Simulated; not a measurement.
Reactions of AlCl2H (`[Cl][AlH][Cl]`).

Program: an electronic-structure code. Geometries: PBE0-D4/def2-TZVP. ΔE: electronic, gas phase. CBS: MP2 limit from def2 TZ/QZ plus the TZ coupled-cluster correction, frozen cores. This one scheme is used for every species, atoms too. Functionals use def2-TZVPP. B3LYP here is the variant with VWN-RPA as its local correlation; programs differ in this. Open shells (•) are unrestricted, without spin–orbit coupling. def2 core potentials past Kr. For Ge, Se, Sn outer-core shells are correlated without core-valence functions, so the limit isn't a true one: a few kJ/mol of doubt a bond, and 10 to 20 or more in all where bonds break to atoms. Scalar relativity is left out up to krypton. Each species was taken in one conformer, which may not be the lowest.

```
                                                                              reaction  B2PLYP (kJ/mol)  B3LYP-D4 (kJ/mol)  PBE0-D4 (kJ/mol)  CCSD/CBS(def2) (kJ/mol)
`[Cl][AlH][Cl]` + `C=C[SiH](O)[GeH2][OH]` → `C=[CH][AlH][Cl]` + `[OH][GeH2][SiH](O)Cl`               48                 48                48                       52
          `[Cl][AlH][Cl]` + `[CH3][Al]([CH3])[Cl]` → `[CH3][Al]([CH3])[AlH][Cl]` + Cl₂              517                502               496                      516
     `[Cl][AlH][Cl]` + `CO[Si](Cl)(Cl)[SeH]` → `C[O][AlH][Cl]` + `Cl[Si](Cl)(Cl)[SeH]`               39                 38                38                       44
   `[Cl][AlH][Cl]` + `O=C=[N][SnH]([F])[F]` → `O=C=[N][Al]([Cl])[Cl]` + `[F][SnH2][F]`              -95                -98               -95                      -91
                                           `[Cl][AlH][Cl]` + H• → `[Cl][Al][Cl]`• + H₂              -94               -102               -92                      -89
```

(1) Give the CCSD(T)/CBS values in the same order. (Estimate.)

Largest T1 diagnostic: 0.016, for `O=C=[N][SnH]([F])[F]`.

## Answers

(1) Computed: 51, 512, 43, -89, -90 kJ/mol.

Wall times of runs on species here (2 to 14 atoms): PBE0-D4/def2-TZVPP single point (15 runs), 0.05 to 7.5 s each on 2 to 4 threads, plus one NVIDIA H100 GPU for 2 of the runs; PBE0-D4/def2-TZVP vibrational analysis (12 runs), 0.15 s to 3.2 min each on 2 to 4 threads, plus one NVIDIA H100 GPU for one of the runs. They ran on various AMD EPYC, Arm Neoverse and Intel Xeon processors (where recorded). Some hosts and some GPUs were shared with other jobs. The program was a development build.
